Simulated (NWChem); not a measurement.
**C2H6BNOS (SMILES [H]/N=C(/BO)SC): name the method**

The species is C2H6BNOS (12 atoms), meant as a singlet with charge 0. As SMILES, `[H]/N=C(/BO)SC`. The shape is that of a PBE0-D4/def2-TZVP optimisation. This is one conformer, not always the lowest.

```csv
atom,x (Å),y (Å),z (Å)
C,0.3822,-2.0085,-0.3880
S,-0.1184,-1.1743,1.1269
C,-0.2394,0.5145,0.6881
N,-0.5761,1.4106,1.5336
B,0.0489,1.1054,-0.7732
O,-0.1068,2.4274,-0.8734
H,1.3528,-1.6600,-0.7364
H,0.4605,-3.0627,-0.1205
H,-0.3639,-1.8980,-1.1727
H,-0.7658,1.0603,2.4726
H,0.3769,0.4763,-1.7323
H,-0.3740,2.7537,0.0092
```

A calculation with NWChem 7.3.0 gave:

| Quantity | Value |
| --- | --- |
| total energy | -627.5079 Eh |
| dipole moment | 2.15 D |
| HOMO energy | -9.67 eV |
| LUMO energy | 2.45 eV |
| HOMO–LUMO gap | 12.12 eV |
| largest force | 2.229 eV/Å |

**Question.** Which of these levels gave the numbers?
A. HF/3-21G
B. B3LYP/6-31G* (Cartesian functions)
C. B3LYP/6-31G* (spherical functions)
D. HF/STO-3G

**Answer.** A. The others give -632.8709 Eh (B3LYP/6-31G* (Cartesian functions)), -632.8636 Eh (B3LYP/6-31G* (spherical functions)), -623.4594 Eh (HF/STO-3G).

Timing: 4 timed runs behind this (inputs of 12 atoms) took 4.5 to 26 s of wall time each, on one thread of AMD EPYC 9R45 (Zen 5). The hosts were shared with other jobs.
